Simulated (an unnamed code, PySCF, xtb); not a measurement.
Energy difference R1 → P1, each structure at its B3LYP-D3(BJ)/def2-TZVP stationary point, reached from a drawn start; harmonic modes at that level show minima.
R1, BH7O2Sn (SMILES B[O][SnH3].O) (charge 0, multiplicity 1):
```csv
atom,x (Å),y (Å),z (Å)
O,0.6754,0.2009,0.1240
Sn,-1.2957,0.1269,0.5985
H,-1.6167,-1.4852,1.0211
H,-2.1179,0.7220,-0.7658
H,-1.4033,1.1971,1.9316
B,1.6319,0.9083,0.7417
H,1.3782,1.6048,1.6896
H,2.7531,0.8304,0.3216
O,-0.2294,-1.6248,-1.7062
H,0.4914,-1.1004,-1.3202
H,-0.2670,-1.3802,-2.6360
```
P1, BH7O2Sn (SMILES BO.[OH][SnH3]) (charge 0, multiplicity 1):
```xyz
11

Sn    -1.101     0.867     1.271
H     -2.248    -0.119     0.499
H     -0.701     2.286     0.412
H     -1.465     1.192     2.911
O      0.532    -0.300     1.299
H      1.210    -0.017     1.920
B      0.640    -0.710    -2.057
H      0.853    -1.012    -3.193
H     -0.203     0.106    -1.782
O      1.360    -1.298    -1.093
H      1.124    -0.994    -0.188
```

P less R. No zero-point or thermal terms; no spin–orbit coupling. One arrangement of each flexible species, with no search for the lowest. No counterpoise correction.

Run with the unnamed code (Gaussian orbitals); PySCF for the D3/D4 terms; xtb for the GFN methods. Each number belongs to the level named beside it. Elements past Kr take the def2 small-core potentials, without spin–orbit coupling.

### Question
One of these levels gives -0.5 kJ/mol for the reaction energy. Name it.
(A) B3LYP-D4/def2-TZVPPD
(B) GFN1-xTB
(C) HF/def2-SVPD

### Answer
B, GFN1-xTB. The others give 2.7 (HF/def2-SVPD), -2.1 (B3LYP-D4/def2-TZVPPD)

The unnamed code is a program for electronic structure.
